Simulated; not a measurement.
Reaction (redistribution): `CBP` + `CC[SeH]` → `P[SeH]` + `CBCC`

Calculated with an electronic-structure code (gas phase, PBE0-D4/def2-TZVP geometries, no zero-point term in ΔE). CBS: MP2 limit from def2 TZ/QZ plus the TZ coupled-cluster correction, frozen cores. DFT in def2-TZVPP. B3LYP here is the variant with VWN-RPA as its local correlation; programs differ in this. For Se outer-core shells are correlated without core-valence functions, which leaves a few kJ/mol of doubt a bond. Scalar relativity is left out up to krypton. One conformer a species, not always the lowest.

```json
{"level": "r2SCAN-D4", "ΔE (kcal/mol)": "-7.3", "difference from CCSD(T)/CBS": "-0.2"}
{"level": "B3LYP-D4", "ΔE (kcal/mol)": "-7.9", "difference from CCSD(T)/CBS": "-0.8"}
{"level": "BLYP", "ΔE (kcal/mol)": "-7.4", "difference from CCSD(T)/CBS": "-0.3"}
{"level": "BHLYP", "ΔE (kcal/mol)": "-8.6", "difference from CCSD(T)/CBS": "-1.5"}
{"level": "CAM-B3LYP", "ΔE (kcal/mol)": "-8.1", "difference from CCSD(T)/CBS": "-1.0"}
{"level": "HF/def2-SVP", "ΔE (kcal/mol)": "-8.7", "difference from CCSD(T)/CBS": "-1.6"}
{"level": "MP2/def2-SVP", "ΔE (kcal/mol)": "-5.7", "difference from CCSD(T)/CBS": "1.4"}
{"level": "MP2/def2-TZVPP", "ΔE (kcal/mol)": "-6.2", "difference from CCSD(T)/CBS": "0.9"}
{"level": "MP2/def2-QZVPP", "ΔE (kcal/mol)": "-6.9", "difference from CCSD(T)/CBS": "0.2"}
{"level": "CCSD/CBS(def2)", "ΔE (kcal/mol)": "-7.7", "difference from CCSD(T)/CBS": "-0.6"}
{"level": "CCSD(T)/CBS", "ΔE (kcal/mol)": "-7.1", "difference from CCSD(T)/CBS": "0"}
```

Largest T1 diagnostic among the species: 0.015.

From BLYP to BHLYP (50 % exact exchange), in def2-TZVPP and without D4, ΔE moves by −1.2 kcal/mol. Leaving LDA and LC-ωPBE aside and taking each functional with its dispersion term where it has one, the values, not all of them listed here, spread over 2.0 kcal/mol, from ωB97M-V to revPBE-D4.

CCSD(T)/CBS has its own doubt, a few kJ/mol and more with outer-core shells, so smaller differences from it don't rank the levels.

Wall times of runs on species here (5 to 13 atoms): revPBE-D4/def2-TZVPP single point (4 runs), 1.2 to 2.7 s each; PBE-D4/def2-TZVPP single point (4 runs), 1.6 to 3.4 s each; B3LYP-D4/def2-TZVPP single point (4 runs), 2.1 to 6 s each; B97M-V/def2-TZVPP single point (4 runs), 4.3 to 15 s each; PBE0-D4/def2-TZVP relaxation (4 runs), 12 to 35 s each; PBE0-D4/def2-TZVP vibrational analysis (4 runs), 38 s to 2.7 min each. They ran on 2 threads of Intel Xeon Platinum 8259CL or Intel Xeon Platinum 8375C (where recorded). Some hosts were shared, so the times are rough. The program was a development build.
